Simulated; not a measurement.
A set of 12 reactions (group exchange), with CCSD(T)/CBS values in kJ/mol:

| reaction | ΔE |
| --- | --- |
| `[F][SnH2][CH2]Cl` + `CC(O)F` → `Cl[CH2][SnH3]` + `OC(F)CF` | 157.4 |
| `C[SiH]1CO[SiH2]1` + `O=CO` → `C1O[SiH2][SiH2]1` + `COC=O` | 83.6 |
| `CC[Si]Cl` + `CC(Br)Br` → `Cl[Si]Br` + `CCC(C)Br` | -178.8 |
| `[Cl][SnH2][GeH3]` + `CN[SiH3]` → `[SiH3]N[CH2][GeH3]` + `[Cl][SnH3]` | 73.8 |
| `NB[Se][SiH3]` + `CF` → `FC[Se][SiH3]` + `BN` | 105.4 |
| `OC(O)O[SiH3]` + CH₄ → `CC(O)O[SiH3]` + H₂O | 3.7 |
| `O[SiH]([SiH3])[GeH3]` + `N=CF` → `N=[C](F)[GeH3]` + `O[SiH2][SiH3]` | 36.4 |
| `Cl[SiH2]C1BN1` + `NCS` → `NC(S)[SiH2]Cl` + `B1CN1` | 5.2 |
| `[F][Hf]([F])([SH])[Cl]` + CH₄ → `[CH3][Hf]([F])([F])[Cl]` + H₂S | 130.4 |
| `N[CH2][SnH2][NH2]` + BH₃ → `[BH2][SnH2][NH2]` + CH₃NH₂ | -16.4 |
| `[F][GeH]` + `CCC#CCC` → `C[CH2][GeH]` + `CCC#CF` | 247.1 |
| `[NH2][Ga]([NH2])[OH]` + `CC(O)(O)F` → `[CH3][Ga]([NH2])[OH]` + `NC(O)(O)F` | 37.4 |

Gas-phase electronic energies from the program, PBE0-D4/def2-TZVP geometries. CBS: MP2 limit from def2 TZ/QZ plus the TZ coupled-cluster correction, frozen cores. This one scheme is used for every species. Functionals use def2-TZVPP. B3LYP here is the variant with VWN-RPA as its local correlation; programs differ in this. def2 core potentials past Kr. For Br, Ga, Ge, Hf, Se, Sn outer-core shells are correlated without core-valence functions, which leaves a few kJ/mol of doubt a bond. Scalar relativity is left out up to krypton. Each species was taken in one conformer, which may not be the lowest.

Give the mean, mean absolute and largest difference (level minus CCSD(T)/CBS, kJ/mol) for: PBE-D4, B3LYP-D4, ωB97X-V, ωB97M-V, PBE, r2SCAN, B3LYP, HF/def2-TZVPP, SCS-MP2/def2-TZVPP, CCSD/def2-TZVPP, CCSD(T)/def2-TZVPP, HF/def2-QZVPP, SCS-MP2/def2-QZVPP, CCSD/CBS(def2). (Estimate.)

Computed: 
```json
{"level": "PBE-D4", "mean": "-2.2", "mean absolute": "6.3", "largest": "-11.6"}
{"level": "B3LYP-D4", "mean": "-0.8", "mean absolute": "3.6", "largest": "9.6"}
{"level": "ωB97X-V", "mean": "-1.8", "mean absolute": "4.2", "largest": "11.6"}
{"level": "ωB97M-V", "mean": "-1.9", "mean absolute": "3.8", "largest": "10.6"}
{"level": "PBE", "mean": "-2.5", "mean absolute": "6.5", "largest": "11.9"}
{"level": "r2SCAN", "mean": "-0.5", "mean absolute": "4.3", "largest": "14.4"}
{"level": "B3LYP", "mean": "-1.3", "mean absolute": "5.5", "largest": "13.4"}
{"level": "HF/def2-TZVPP", "mean": "-0.5", "mean absolute": "7.8", "largest": "17.8"}
{"level": "SCS-MP2/def2-TZVPP", "mean": "0.1", "mean absolute": "4.0", "largest": "-6.8"}
{"level": "CCSD/def2-TZVPP", "mean": "-2.1", "mean absolute": "3.9", "largest": "-13.0"}
{"level": "CCSD(T)/def2-TZVPP", "mean": "-1.9", "mean absolute": "3.7", "largest": "-12.9"}
{"level": "HF/def2-QZVPP", "mean": "0.1", "mean absolute": "7.8", "largest": "16.2"}
{"level": "SCS-MP2/def2-QZVPP", "mean": "1.4", "mean absolute": "3.3", "largest": "9.3"}
{"level": "CCSD/CBS(def2)", "mean": "-0.1", "mean absolute": "1.0", "largest": "-2.8"}
```

The largest T1 diagnostic in the set is 0.016, for `O=CO` (customary mark 0.02).

CCSD(T)/CBS is a level of theory with its own doubt, and the functionals carry their triple-zeta basis error, so these figures describe this set and don't rank the functionals.

Wall-clock times of runs on species here (3 to 16 atoms): PBE-D4/def2-TZVPP single point (47 runs), 0.2 to 11 s each on 2 to 4 threads, plus one NVIDIA H100 GPU for 2 of the runs; B3LYP-D4/def2-TZVPP single point (47 runs), 0.25 to 9.6 s each on 2 to 4 threads, plus one NVIDIA H100 GPU for 2 of the runs; wB97X-V/def2-TZVPP single point (47 runs), 0.45 to 18 s each on 2 to 4 threads, plus one NVIDIA H100 GPU for 2 of the runs; MP2/def2-QZVPP single point (36 runs), 2.3 to 53 s each on 2 to 4 threads, plus one NVIDIA H100 GPU for 3 of the runs; PBE0-D4/def2-TZVP relaxation (47 runs), 0.6 s to 1.8 min each on 2 to 4 threads, plus one NVIDIA H100 GPU for 4 of the runs; PBE0-D4/def2-TZVP vibrational analysis (39 runs), 0.8 s to 3.9 min each on 2 to 4 threads, plus one NVIDIA H100 GPU for 4 of the runs. They ran on various AMD EPYC, Arm Neoverse and Intel Xeon processors (where recorded). Some hosts and some GPUs were shared, so the times are rough. The program was a development build.
